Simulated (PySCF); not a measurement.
CH6FInO, neutral, multiplicity 1. Atoms are numbered in the order given.

```xyz
10

In     0.6506    -0.0254     0.3650
H      0.3217    -1.5283     1.1238
H      1.9884     0.8429    -0.2486
F     -0.8715     1.2738     0.7922
C     -1.8609    -1.0486    -1.5835
O     -0.9438     0.0110    -1.3372
H     -2.1925    -1.5365    -0.6499
H     -1.3561    -1.7944    -2.2128
H     -2.7423    -0.6725    -2.1279
H     -1.3412     0.6726    -0.7033
```

The structure is a stationary point at r2SCAN-D4/def2-SVP. The def2 effective core potentials stand for the cores of In; spin–orbit coupling is left out.

Method: ωB97X/def2-TZVP (PySCF).

ESP charges are fitted to the potential on shells at 1.4 to 2.0 van der Waals radii. Atomic charges (e):

| atom | Mulliken | Löwdin | ESP fit |
|---|---|---|---|
| In1 | 0.66 | 0.30 | 0.77 |
| H2 | -0.11 | -0.09 | -0.20 |
| H3 | -0.09 | -0.09 | -0.20 |
| F4 | -0.57 | -0.34 | -0.50 |
| C5 | -0.19 | -0.35 | -0.18 |
| O6 | -0.46 | 0.03 | -0.43 |
| H7 | 0.13 | 0.11 | 0.10 |
| H8 | 0.13 | 0.12 | 0.14 |
| H9 | 0.13 | 0.11 | 0.12 |
| H10 | 0.36 | 0.20 | 0.39 |
